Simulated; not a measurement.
Harmonic frequencies (cm⁻¹) at PBE0-D4/def2-TZVP from the program: 66, 125, 188, 281, 342, 419, 507, 546, 619, 676, 723, 848, 911, 920, 958, 1075, 1179, 1243, 1424, 2244, 2252, 3144, 3796, 3877.

Each molecule was computed in one conformer, which needn't be the lowest.

Task: Which molecule is it?
A. `[CH3][InH][S][SiH3]`
B. `O[SiH2]C(O)Br`
C. `C[Si](O)(O)Br`
D. `CC1(Cl)O[SiH2]1`

Result: B.

Wall-clock times of runs on species here: PBE0-D4/def2-TZVP vibrational analysis (4 runs), 87 s to 4 min each. They ran on 2 to 4 threads of various AMD EPYC, Arm Neoverse and Intel Xeon processors, plus one NVIDIA H100 GPU for one of the runs. Shared hosts and GPUs; development build.
